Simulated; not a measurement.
Saddle point of C$_{4}$H$_{13}$AlO, closed shell (C₃H₉Al ([CH3][Al]([CH3])[CH3]) + CH₄O ([CH3][OH]) → C₃H₉AlO ([CH3][O][Al]([CH3])[CH3]) + CH₄; bonds formed: C2–H5; dative contacts that become bonds: Al1–O6; bonds broken: Al1–C2, H5–O6), PBE0-D4/def2-TZVP structure:

```xyz
19
angstrom
Al -0.2397 0.4791 -0.2199
C 1.7924 0.6175 0.4449
C -0.5037 1.5585 -1.8244
C -1.4786 0.5034 1.2967
H 1.1905 -0.6169 -0.1023
O 0.3409 -1.2656 -0.6137
C -0.0372 -2.4420 0.0714
H 2.2082 0.1446 1.3392
H 2.5959 0.7833 -0.2764
H 1.4893 1.6213 0.7843
H -1.4537 1.3157 -2.3124
H 0.2890 1.4030 -2.5617
H -0.5328 2.6286 -1.5946
H -2.4584 0.0987 1.0202
H -1.6544 1.5257 1.6479
H -1.1210 -0.0737 2.1549
H -1.0757 -2.6860 -0.1633
H 0.0511 -2.3237 1.1570
H 0.5981 -3.2713 -0.2477
```

Energies are electronic, without zero-point energy. Barriers and step energies count from the start structure reached by relaxing down the imaginary mode; all methods use the PBE0-D4 structures, on which another method's saddle can fall below an end. Basis: def2-TZVPP, with def2-QZVPP for the basis limit; cores frozen in the correlated methods. B3LYP uses VWN-RPA correlation. Extrapolation: Hartree–Fock as exp(−7.88 √X), correlation as X^−2.97.

```tsv
method	barrier (kcal/mol)	step energy (kcal/mol)
SPW92	7.03	-14.74
PBE-D4	11.20	-17.77
BLYP-D4	13.72	-20.42
r2SCAN-D4	12.98	-17.84
B97M-V	17.00	-18.91
PBE0-D4	14.39	-16.74
B3LYP-D4	16.01	-19.45
r2SCAN0-D4	15.40	-17.09
BHLYP-D4	19.93	-18.69
CAM-B3LYP-D4	?	-18.77
wB97X-V	17.16	-17.45
wB97M-V	17.13	-17.18
B2PLYP	16.65	-19.51
PBE-QIDH	16.35	-16.70
RPA on PBE	17.86	-17.12
HF	?	-20.66
MP2	?	-17.61
CCSD	19.74	-17.43
CCSD(T)	17.93	-17.07
```

(1) Fill in the withheld barriers. (An estimate is asked for; the value comes from the calculation.)

No T1 diagnostic of these runs exceeds 0.011.

## Answers

(1) By the calculation: MP2 16.01; CAM-B3LYP-D4 16.66; HF 28.06 kcal/mol. Each is the energy of the saddle less that of the start structure, by the same method.

For comparison, the barrier by CCSD(T) at an estimated basis limit (MP2 extrapolated from triple and quadruple zeta, plus CCSD(T) − MP2 in triple zeta) is 17.82 kcal/mol.

The step is the kind of ligand exchange by which a precursor binds to a hydroxyl group, or is hydrolysed, in atomic layer deposition of oxides.

Labels in which every atom is bracketed show which atoms are joined, not bond orders.

For scale, one of the runs: CCSD(T)/def2-TZVPP, 379 basis functions, launched by `dft run in.yaml --threads 4 --pin off --events-out ev --progress --plain --max-ram 46080MiB --backend cuda --devices 0, --max-vram 37GiB`. Time: 9.5 s of wall clock on 4 CPU threads of an AMD EPYC 7R13 and a share of one NVIDIA H100; the host was shared. Peak host memory: 0.9 GiB.
